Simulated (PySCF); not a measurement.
# Electron correlation in Cu (copper, neutral)

[Ar] 3d9 4s2, 2D determinant (an excited configuration). Computed with PySCF 2.14 in def2-TZVPPD, with no relativity, point nucleus. Frozen: [Ne]; 19 electrons correlated.

| level | correlation energy (mhartree) |
| --- | --- |
| CCSD | -672.62 |
| (T) | -16.27 |
| CCSD(T) | -688.89 |

Diagnostics: T1 = 0.017, D1 = 0.0552, largest double amplitude 0.067.

Question: Is a single reference adequate?

Answer: Yes: T1 lies below 0.03 and no double amplitude reaches 0.07.

This basis was not built for core-valence correlation, so the inner-shell part is incomplete.

The PySCF run behind this took 38 s of wall time on one thread of Arm Neoverse V2. The host was shared with other jobs. Work shared with other runs, such as the integrals, isn't counted.
